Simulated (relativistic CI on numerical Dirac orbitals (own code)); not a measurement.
# Forbidden lines of Db⁹⁹⁺

Calculated at this level of theory: Dirac-Coulomb-Breit CI, KLI orbitals optimised for each configuration, QED by a radiative potential, unscaled Slater integrals (own radial code, finite nucleus).

Configuration list (outside the closed core 1s2): 2s2 2p2, 2s 2p3, 2p4, 2s2 2p 3s, 2s2 2p 3p, 2s2 2p 3d, 2p3 3s, 2p3 3p, 2s 2p2 3s, 2p3 3d, 2s 2p2 3p, 2s2 2p 4s, 2s 2p2 3d, 2s2 2p 4p, 2s2 2p 4d, 2s2 2p 4f, 2s2 3s2, 2s2 3s 3p, 2s2 3s 3d, 2s2 2p 5s, 2s2 3p2, 2s2 2p 5p, 2s2 2p 5d, 2s2 2p 5f, 2s2 2p 5g, 2s2 3p 3d, 2s 2p 3s2, 2s2 3d2, 2s 2p2 4s, 2s 2p2 4p, 2s 2p2 4d, 2s 2p 3s 3p, 2s 2p2 4f, 2s 2p 3s 3d, 2s 2p 3p2, 2s 2p 3p 3d. Levels of other configurations are missing.

```
λ vac (nm)             Lower                 Upper  Type   A (s⁻¹)        gf  Branching (%)
   0.03533  2s2 2p2 3P_0 [1]   2s2 2p 4f 3F_2 [80]    E2  4.94e+13  4.62e-03            3.2
   0.04080  2s2 2p2 1D_2 [3]  2s2 2p 5f 3G_4 [173]    E2  3.64e+13  8.17e-03            4.7
   0.04267  2s2 2p2 3P_1 [2]  2s 2p2 3d 3D_3 [147]    E2  8.02e+13  1.53e-02            3.9
   0.04269  2s2 2p2 1D_2 [3]  2s 2p2 3d 3F_4 [146]    E2  8.59e+13  2.11e-02            3.0
   0.04273  2s 2p3 3P°_2 [4]    2p3 3d 3F°_4 [157]    E2  1.26e+14  3.11e-02           22.6
   0.04285  2s2 2p2 1D_2 [3]  2s 2p2 3d 1D_2 [140]    E2  1.35e+14  1.86e-02            2.4
   0.04288  2s2 2p2 3P_0 [1]   2s 2p2 3d 3D_2 [39]    E2  1.59e+14  2.19e-02            2.4
   0.04341  2s2 2p2 3P_1 [2]  2s 2p2 3d 3D_1 [128]    E2  7.64e+13  6.48e-03            2.0
   0.04344  2s 2p3 3P°_2 [4]    2p3 3d 3D°_1 [155]    E2  1.15e+14  9.72e-03            4.6
   0.04345  2s2 2p2 1D_2 [3]  2s 2p2 3d 3G_3 [126]    E2  3.53e+13  7.00e-03            3.0
   0.04346  2s 2p3 3P°_2 [4]    2p3 3d 3F°_3 [151]    E2  5.41e+13  1.07e-02            5.5
   0.04347  2s 2p3 3P°_2 [4]    2p3 3d 3D°_2 [149]    E2  8.58e+13  1.21e-02            6.0
   0.04366  2s2 2p2 1D_2 [3]  2s 2p2 3d 3G_4 [113]    E2  9.22e+13  2.37e-02           21.1
   0.04368  2s2 2p2 3P_0 [1]   2s 2p2 3d 3D_2 [37]    E2  9.40e+13  1.34e-02            7.4
   0.04369  2s 2p3 1P°_1 [5]    2p3 3d 3F°_3 [151]    E2  7.15e+13  1.43e-02            7.3
   0.04369  2s2 2p2 3P_1 [2]  2s 2p2 3d 5F_3 [111]    E2  6.52e+13  1.31e-02            2.9
   0.04537  2s2 2p2 3P_1 [2]   2s2 2p 4f 3D_3 [82]    E2  4.85e+13  1.05e-02            3.4
   0.04539  2s2 2p2 1D_2 [3]   2s2 2p 4f 3G_4 [81]    E2  5.61e+13  1.56e-02            3.9
   0.04543  2s 2p3 3P°_2 [4]  2s 2p2 4f 3F°_4 [91]    E2  5.71e+13  1.59e-02            4.0
   0.04568  2s 2p3 1P°_1 [5]  2s 2p2 4f 3F°_3 [92]    E2  4.57e+13  1.00e-02            3.2
```

Terms are leading LS components. Brackets give the number of a level in order of energy, since labels repeat. The list gives strong lines, with weight on those to low levels, among the lowest 318 of 791 levels, so that lines to higher ones, which can be the strongest, are missing. Levels whose partners in the same complex of configurations lie outside the list can be far off, and so can their lines. Rates are taken at the computed energies, electric ones in the length gauge.

At this charge energies of transitions that change n are usually good to better than 1 %, and those within a shell (Δn = 0) to a few per cent.

LS names give the leading component of a level, which can be under half, so a name can repeat, a term be missing and a line seem to break the LS rules.

Time and hardware: the calculation behind this took 7.2 s of wall time on one thread (processor not recorded).
